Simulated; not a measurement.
A geometry optimisation was started from the structure below. Ge2H6O2, drawn as [OH][GeH2][O][GeH3].

```xyz
10

O      0.7489    -0.7926     0.5223
Ge    -0.9586    -1.0707     0.2632
O     -1.8921     0.3215    -0.2739
Ge     1.3864     0.7553     0.0087
H     -1.2133    -2.2487    -0.7289
H     -1.5734    -1.5220     1.6260
H     -1.4777     0.8750    -0.9659
H      0.4116     1.9319     0.1058
H      2.6432     1.0307     0.8976
H      1.9248     0.7194    -1.4548
```
Charge 0, spin multiplicity 1.

Problem. Does this structure survive relaxation with PBE/def2-TZVP, restricted, and what comes out?

Solution. After 34 energy evaluations the energy has fallen by 8.58 kcal/mol and the intended bonds are there. The end point (C1): minimum.

Final geometry:
```xyz
10

O      0.7242    -0.7027    -0.0251
Ge    -1.0248    -0.9899     0.2313
O     -1.9925     0.0837    -0.8443
Ge     1.5412     0.8939     0.1812
H     -1.2254    -2.4827    -0.1220
H     -1.4620    -0.5575     1.6488
H     -1.8751    -0.1574    -1.7786
H      0.8596     1.6765     1.3348
H      3.0092     0.5511     0.5209
H      1.4453     1.6848    -1.1469
```

Another start of this set ends 0.99 kcal/mol lower at this level ([OH][GeH]([OH])[GeH3]; Cs). Bonds are judged by distance (1.2 times the sum of covalent radii, 1.32 for bridging hydrogen, 1.5 where pieces are held stiffly; atoms across a flat four-ring of two O, N, S or halogen bridges, and doubly bridged s-block atoms, are not joined).
